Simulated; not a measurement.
Program: an electronic-structure code. Geometries: PBE0-D4/def2-TZVP. ΔE: electronic, gas phase. CCSD(T)/CBS is the MP2 limit (def2-TZVPP, def2-QZVPP) plus CCSD(T) − MP2 in def2-TZVPP, frozen cores. Each species was taken in one conformer, which may not be the lowest.

Consider the redistribution: `CBC(C)F` + `B1[NH][AlH][SiH2]1` → `BC(C)F` + `C[N]1B[SiH2][AlH]1`.

```
          level  ΔE (kcal/mol)
  HF/def2-TZVPP           20.1
CCSD/def2-TZVPP           20.7
```

(1) What does CCSD(T)/CBS give? (An estimate is asked.)

Largest T1 diagnostic among the species: 0.015.

Answers

(1) Computed: +21.0 kcal/mol. The listed levels differ from it by -0.9, -0.3 kcal/mol.

CCSD(T)/CBS has its own doubt, a few kJ/mol and more with outer-core shells, so smaller differences from it don't rank the levels.

Wall times of runs on species here: CCSD(T)/def2-TZVPP single point (4 runs), 22 s to 2.9 min each. They ran on 2 to 4 threads of various Arm Neoverse and Intel Xeon processors. Shared hosts; development build.
